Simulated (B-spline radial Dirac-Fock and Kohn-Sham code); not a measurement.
**Elastic scattering of 3.27 keV electrons by neutral radium**

Level of theory: relativistic (Dirac) partial waves in the static field of the Dirac-Fock atom with Furness-McCarthy exchange, without polarisation or absorption potentials; a radial B-spline solver.

```csv
θ (°),dσ/dΩ (Å²/sr),Sherman function
0,216,0.000
0.5,203,0.000
1,172,0.000
2,99.1,0.000
4,29.5,0.000
8,5.09,0.001
12,1.54,0.001
16,0.662,-0.001
24,0.215,-0.015
32,0.0975,-0.012
45,0.0405,0.060
60,0.0180,0.036
75,0.0110,-0.188
90,0.0120,-0.069
105,0.0111,0.172
120,0.00429,0.420
135,0.00452,-0.312
150,0.0268,-0.159
165,0.0620,-0.059
180,0.0795,0.000
```

The total elastic cross section is 2.41 Å², the first transport cross section 0.226 Å² and the second, weighted with (3/2) sin²θ, 0.245 Å². The mean deflection is ⟨1 − cos θ⟩ = 0.0938, and 3.8 % of the collisions scatter beyond 90°.

On this grid of angles the cross section has minima near 75°, 120°.

Phase shifts modulo π (rad) for κ = −1 to −5: 0.021, 1.140, -0.569, 1.097, -0.029.

Values without a named source are computed, but for edge energies of neutral atoms, which are taken from tables.
